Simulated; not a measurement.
The gradient vanishes at this geometry of NSi2 (point group C2v).

```xyz
3

Si     1.2607    -0.2793     0.0000
Si    -0.8722     0.9521     0.0000
N     -0.3884    -0.6728     0.0000
```
Charge 0, spin multiplicity 2.

Problem. Minimum or saddle, according to PBE-D3(BJ)/def2-TZVP, unrestricted?

Solution. Minimum. Modes (cm⁻¹): 323, 830, 880. The finite-difference Hessian keeps the D3 coordination weights fixed. Another start of this set ends 5.34 kcal/mol lower at this level (a linear chain Si–N–Si; D∞h). At this point <S²> = 0.75. The multiplicity was held at 2; other spin states were not compared, and one may lie lower.
